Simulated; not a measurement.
The gradient vanishes at this geometry of H3Sn (charge +1), reached from a start meant as [SnH3]+.

```xyz
4

Sn     0.8343    -0.3049    -0.7043
H      0.0006     0.5271     1.2058
H     -0.2170     1.0938     0.6993
H     -0.6179    -1.3158    -1.2008
```
Charge +1, spin multiplicity 3.

### Question
A frequency calculation with PBE/def2-TZVP with def2 ECPs, unrestricted follows. What does it show?

### Answer
Minimum, but no longer [SnH3]+ with three Sn–H bonds: two hydrogens have paired up, giving an H₂ complex of SnH⁺. Vibrational wavenumbers (cm⁻¹): 292, 493, 523, 782, 1164, 3705. At this level the state lies 41.8 kcal/mol above the end found at multiplicity 1, which is planar (D3h) [SnH3]+. At this point <S²> = 2.01. Spin–orbit coupling is left out, which matters for heavy atoms.
